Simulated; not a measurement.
Start from `CC1[SiH2]S1` and change one element to get `CC1O[SiH2]1`.

PBE0-D4/def2-TZVP geometries, multiplicity 1.

```csv
property,`CC1[SiH2]S1`
zero-point energy (PBE0-D4/def2-TZVP) / kJ/mol,192.1
HOMO–LUMO gap (B3LYP/def2-TZVPP) / eV,6.10
HOMO energy (PBE0/def2-TZVPP) / eV,-6.93
size of the dipole moment (PBE/def2-TZVPP) / D,1.74
size of the dipole moment (ωB97M-V/def2-TZVPP) / D,1.86
HOMO energy (B3LYP/def2-TZVPP) / eV,-6.67
```

**Question.** What does the change do to each property? (An estimate is asked.)

**Answer.** Computed: 
```csv
property,`CC1O[SiH2]1`,shift
zero-point energy (PBE0-D4/def2-TZVP) / kJ/mol,197.3,5.2
HOMO–LUMO gap (B3LYP/def2-TZVPP) / eV,6.42,0.32
HOMO energy (PBE0/def2-TZVPP) / eV,-7.31,-0.38
size of the dipole moment (PBE/def2-TZVPP) / D,1.59,-0.15
size of the dipole moment (ωB97M-V/def2-TZVPP) / D,1.84,-0.02
HOMO energy (B3LYP/def2-TZVPP) / eV,-7.11,-0.44
```

With PBE0 the HOMO falls by 0.38 eV and the LUMO falls by 0.10 eV, so the gap widens by about 0.28 eV. PBE moves the HOMO by -0.36 eV and ωB97M-V by -0.43 eV. Dipoles are sizes alone; their direction can turn.

B3LYP here is the variant with VWN-RPA as its local correlation; programs differ in this.

Positive LUMOs are unbound, so they and the gaps depend on the basis.

Wall-clock times of runs on species here (10 atoms): PBE0-D4/def2-TZVPP single point (2 runs), 3 to 4.4 s each; PBE0-D4/def2-TZVP vibrational analysis (2 runs), 2.6 to 3.2 min each. They ran on 2 threads of Arm Neoverse V1 or Intel Xeon 6975P-C. The hosts were shared, so the times are rough. The program was a development build.
